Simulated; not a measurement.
Reaction (cleavage of the Al–Si bond): `FC[SiH](F)[AlH2]` + HCl → `[AlH2][Cl]` + `FC[SiH2]F`

Program: an electronic-structure code. Geometries: PBE0-D4/def2-TZVP. ΔE: electronic, gas phase. CCSD(T)/CBS is the MP2 limit (def2-TZVPP, def2-QZVPP) plus CCSD(T) − MP2 in def2-TZVPP, frozen cores. This one scheme is used for every species. DFT in def2-TZVPP. HSE06 is defined as in plane-wave codes. Each species was taken in one conformer, which may not be the lowest.

```csv
level,ΔE (kJ/mol)
CAM-B3LYP-D4,-182.8
B2PLYP,-186.0
PBE,-162.0
HSE06,-170.3
MP2/def2-SVP,-197.6
SCS-MP2/def2-TZVPP,-190.0
MP2/def2-QZVPP,-192.2
CCSD/CBS(def2),-183.4
```

(1) What does CCSD(T)/CBS give? (Estimate.)

Largest T1 diagnostic among the species: 0.012.

## Answers

(1) Computed: -181.0 kJ/mol. The listed levels differ from it by -1.8, -5.0, 19.0, 10.7, -16.6, -9.0, -11.2, -2.4 kJ/mol.

From r2SCAN to r2SCAN0 (25 % exact exchange), in def2-TZVPP and without D4, ΔE moves by −3.4 kJ/mol. Leaving LDA and LC-ωPBE aside and taking each functional with its dispersion term where it has one, the values, not all of them listed here, spread over 27.9 kJ/mol, from BHLYP-D4 to revPBE-D4. In def2-TZVPP, CCSD(T) changes the Hartree–Fock value by +23.5 kJ/mol (the triples alone add +2.4 kJ/mol) and MP2 changes it by +11.5 kJ/mol.

CCSD(T)/CBS has its own doubt, a few kJ/mol and more with outer-core shells, so smaller differences from it don't rank the levels.

Wall-clock times of runs on species here (2 to 10 atoms): revPBE-D4/def2-TZVPP single point (4 runs), 0.2 to 2.2 s each; LC-wPBE/def2-TZVPP single point (3 runs), 0.55 to 2.7 s each; CCSD(T)/def2-QZVPP single point (2 runs), 0.95 to 4.3 s each; CCSD(T)/def2-TZVPP single point (4 runs), 0.25 s to 2.1 min each. They ran on 2 to 4 threads of Arm Neoverse V1 or Arm Neoverse V2 (where recorded). Some hosts were shared, and the program was a development build.
